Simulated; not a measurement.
O II, configuration [He] 2s2 2p3. Method: Dirac Kohn-Sham, Wu-Cohen GGA, spin-unpolarised, spherical densities, point nucleus; open shells fill j = l - 1/2 first; computed with a radial shooting solver on a logarithmic mesh with Libxc functionals.

Radial electron density D(r) = 4 pi r^2 rho(r):

r (bohr),D(r) (e/bohr)
0.01761,0.9291
0.02169,1.319
0.02649,1.821
0.03261,2.501
0.04015,3.359
0.04943,4.390
0.06086,5.548
0.07434,6.684
0.09153,7.727
0.1127,8.409
0.1387,8.511
0.1695,7.941
0.2086,6.722
0.2569,5.181
0.3163,3.819
0.3894,3.095
0.4756,3.148
0.5856,3.733
0.721,4.311
0.8877,4.369
1.084,3.772
1.335,2.690
1.644,1.555
2.024,0.7083
2.491,0.2496
3.043,0.06995
3.747,0.01315

D(r) has 2 maxima, at r = 0.129, 0.813 bohr, and minima at 0.422 bohr, inside which lie 2.19 electrons.

Cost: the run behind this needed 0.06 s on one thread (processor not recorded).
